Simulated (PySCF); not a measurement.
Isomers of C7H14Si.

All values: PBE0/pcSseg-1 (PySCF) at GFN2-xTB geometries, gas phase, one conformer each.

Problem. Rank by the highest IAO charge on any atom, lowest value first.
A. `[CH2:1]=[CH:2][SiH:3]1[CH2:4][CH2:5][CH2:6][CH2:7][CH2:8]1` with C1–C2–Si3–C4 58°, C2–Si3–C4–C5 -165°, Si3–C4–C5–C6 57°, C4–C5–C6–C7 -69°, C5–C6–C7–C8 69°
B. `[CH:1]#[C:2][CH2:3][CH2:4][C:5]([CH3:6])([CH3:7])[SiH3:8]` with C2–C3–C4–C5 -177°, C3–C4–C5–C6 177°
C. `[CH2:1]=[C:2]([CH:3]=[C:4]([CH3:5])[CH3:6])[CH2:7][SiH3:8]` with C1–C2–C3–C4 -44°, C1–C2–C7–Si8 -97°
D. `[CH3:1][CH:2]([CH3:3])[C@@H:4]1[CH:5]=[CH:6][CH2:7][SiH2:8]1` with C1–C2–C4–C5 -177°
E. `[CH3:1][CH2:2][CH2:3][CH2:4][CH2:5][C:6]#[C:7][SiH3:8]` with C1–C2–C3–C4 -177°, C2–C3–C4–C5 180°, C3–C4–C5–C6 65°
F. `[CH3:1][C:2]#[C:3][CH2:4][CH2:5][SiH:6]([CH3:7])[CH3:8]` with C3–C4–C5–Si6 179°, C4–C5–Si6–C7 -176°

Solution. B (+0.564 e), C (+0.610 e), E (+0.634 e), D (+0.722 e), A (+0.891 e), F (+0.922 e).

Problem. Rank by HOMO energy, lowest first.
A. `[CH:1]#[C:2][CH2:3][CH2:4][C:5]([CH3:6])([CH3:7])[SiH3:8]` with C2–C3–C4–C5 -177°, C3–C4–C5–C6 177°
B. `[CH3:1][C:2]#[C:3][CH2:4][CH2:5][SiH:6]([CH3:7])[CH3:8]` with C3–C4–C5–Si6 179°, C4–C5–Si6–C7 -176°
C. `[CH3:1][C:2]([CH3:3])([CH3:4])[SiH2:5][CH:6]1[CH:7]=[CH:8]1` with C2–Si5–C6–C7 93°
D. `[CH2:1]=[CH:2][CH2:3][C@@H:4]1[CH2:5][SiH2:6][C@H:7]1[CH3:8]` with C1–C2–C3–C4 -117°, C2–C3–C4–C5 180°, C3–C4–C5–Si6 -135°, C4–C5–Si6–C7 10°, C5–Si6–C7–C8 -130°, C3–C4–C7–Si6 134°
E. `[CH2:1]=[CH:2][C@@:3]1([CH2:4][CH3:5])[SiH2:6][C@@H:7]1[CH3:8]` with C1–C2–C3–C4 177°, C2–C3–C4–C5 70°
F. `[CH2:1]=[C:2]([CH:3]=[C:4]([CH3:5])[CH3:6])[CH2:7][SiH3:8]` with C1–C2–C3–C4 -44°, C1–C2–C7–Si8 -97°

Solution. A (-7.70 eV), D (-7.22 eV), B (-7.04 eV), C (-6.72 eV), F (-6.37 eV), E (-6.16 eV).

Problem. Rank by dipole moment, highest first.
A. `[CH2:1]=[CH:2][C@@:3]1([CH2:4][CH3:5])[SiH2:6][C@@H:7]1[CH3:8]` with C1–C2–C3–C4 177°, C2–C3–C4–C5 70°
B. `[CH3:1][CH:2]([CH3:3])[C@@H:4]1[CH:5]=[CH:6][CH2:7][SiH2:8]1` with C1–C2–C4–C5 -177°
C. `[CH2:1]=[CH:2][SiH:3]1[CH2:4][CH2:5][CH2:6][CH2:7][CH2:8]1` with C1–C2–Si3–C4 58°, C2–Si3–C4–C5 -165°, Si3–C4–C5–C6 57°, C4–C5–C6–C7 -69°, C5–C6–C7–C8 69°
D. `[CH:1]#[C:2][CH2:3][CH2:4][C:5]([CH3:6])([CH3:7])[SiH3:8]` with C2–C3–C4–C5 -177°, C3–C4–C5–C6 177°
E. `[CH3:1][CH2:2][CH2:3][CH2:4][CH2:5][C:6]#[C:7][SiH3:8]` with C1–C2–C3–C4 -177°, C2–C3–C4–C5 180°, C3–C4–C5–C6 65°

Solution. E (1.22 D), D (0.89 D), A (0.67 D), C (0.49 D), B (0.27 D).

All values together:

| SMILES | μ (D) | HOMO (eV) | LUMO (eV) | lowest IAO charge (e) | highest IAO charge (e) | lowest Hirshfeld charge (e) | highest Hirshfeld charge (e) |
| --- | --- | --- | --- | --- | --- | --- | --- |
| CC#CCC[SiH](C)C | 0.55 | -7.04 | 1.23 | -0.720 (C) | +0.922 (Si) | -0.216 (C) | +0.381 (Si) |
| C=C1C[SiH2][C@@H]1CCC | 0.44 | -6.97 | 0.15 | -0.549 (C) | +0.718 (Si) | -0.166 (C) | +0.343 (Si) |
| C#CC[Si@H](C)C(C)C | 0.60 | -7.27 | 1.13 | -0.716 (C) | +0.923 (Si) | -0.214 (C) | +0.382 (Si) |
| C#CCCC(C)(C)[SiH3] | 0.89 | -7.70 | 0.74 | -0.414 (C) | +0.564 (Si) | -0.132 (C) | +0.302 (Si) |
| C=C[SiH]1CCCCC1 | 0.49 | -7.34 | -0.34 | -0.539 (C) | +0.891 (Si) | -0.162 (C) | +0.362 (Si) |
| CC(C)[SiH]1CC=CC1 | 0.61 | -6.95 | 0.81 | -0.552 (C) | +0.888 (Si) | -0.167 (C) | +0.373 (Si) |
| CC(C)[C@@H]1C=CC[SiH2]1 | 0.27 | -7.01 | 0.67 | -0.547 (C) | +0.722 (Si) | -0.164 (C) | +0.342 (Si) |
| CC(C)(C)[SiH2]C1C=C1 | 0.88 | -6.72 | -0.20 | -0.412 (C) | +0.724 (Si) | -0.139 (C) | +0.315 (Si) |
| C=C[C@@]1(CC)[SiH2][C@@H]1C | 0.67 | -6.16 | -0.15 | -0.410 (C) | +0.588 (Si) | -0.121 (C) | +0.289 (Si) |
| CCCCCC#C[SiH3] | 1.22 | -7.59 | 0.37 | -0.416 (C) | +0.634 (Si) | -0.183 (C) | +0.330 (Si) |
| C=CC[C@@H]1C[SiH2][C@H]1C | 0.18 | -7.22 | 0.35 | -0.543 (C) | +0.718 (Si) | -0.166 (C) | +0.339 (Si) |
| C=C(C=C(C)C)C[SiH3] | 0.86 | -6.37 | -0.35 | -0.534 (C) | +0.610 (Si) | -0.154 (C) | +0.317 (Si) |

Conformers: `[CH3:1][C:2]#[C:3][CH2:4][CH2:5][SiH:6]([CH3:7])[CH3:8]` with C3–C4–C5–Si6 179°, C4–C5–Si6–C7 -176°; `[CH2:1]=[C:2]1[CH2:3][SiH2:4][C@@H:5]1[CH2:6][CH2:7][CH3:8]` with Si4–C5–C6–C7 67°, C5–C6–C7–C8 179°, C1–C2–C3–Si4 -162°, C2–C3–Si4–C5 -10°, C3–Si4–C5–C6 130°, C1–C2–C5–Si4 162°; `[CH:1]#[C:2][CH2:3][Si@H:4]([CH3:5])[CH:6]([CH3:7])[CH3:8]` with C2–C3–Si4–C5 63°, C3–Si4–C6–C7 -56°; `[CH:1]#[C:2][CH2:3][CH2:4][C:5]([CH3:6])([CH3:7])[SiH3:8]` with C2–C3–C4–C5 -177°, C3–C4–C5–C6 177°; `[CH2:1]=[CH:2][SiH:3]1[CH2:4][CH2:5][CH2:6][CH2:7][CH2:8]1` with C1–C2–Si3–C4 58°, C2–Si3–C4–C5 -165°, Si3–C4–C5–C6 57°, C4–C5–C6–C7 -69°, C5–C6–C7–C8 69°; `[CH3:1][CH:2]([CH3:3])[SiH:4]1[CH2:5][CH:6]=[CH:7][CH2:8]1` with C1–C2–Si4–C5 -172°; `[CH3:1][CH:2]([CH3:3])[C@@H:4]1[CH:5]=[CH:6][CH2:7][SiH2:8]1` with C1–C2–C4–C5 -177°; `[CH3:1][C:2]([CH3:3])([CH3:4])[SiH2:5][CH:6]1[CH:7]=[CH:8]1` with C2–Si5–C6–C7 93°; `[CH2:1]=[CH:2][C@@:3]1([CH2:4][CH3:5])[SiH2:6][C@@H:7]1[CH3:8]` with C1–C2–C3–C4 177°, C2–C3–C4–C5 70°; `[CH3:1][CH2:2][CH2:3][CH2:4][CH2:5][C:6]#[C:7][SiH3:8]` with C1–C2–C3–C4 -177°, C2–C3–C4–C5 180°, C3–C4–C5–C6 65°; `[CH2:1]=[CH:2][CH2:3][C@@H:4]1[CH2:5][SiH2:6][C@H:7]1[CH3:8]` with C1–C2–C3–C4 -117°, C2–C3–C4–C5 180°, C3–C4–C5–Si6 -135°, C4–C5–Si6–C7 10°, C5–Si6–C7–C8 -130°, C3–C4–C7–Si6 134°; `[CH2:1]=[C:2]([CH:3]=[C:4]([CH3:5])[CH3:6])[CH2:7][SiH3:8]` with C1–C2–C3–C4 -44°, C1–C2–C7–Si8 -97°.

Run times: 12 timed runs behind this (PBE0/pcSseg-1 NMR shielding; inputs of 22 atoms) needed 41 s to 2.6 min of wall time each (median 78 s), on one thread of various Arm Neoverse and Intel Xeon processors (where recorded). Some hosts were shared, so the times are rough.
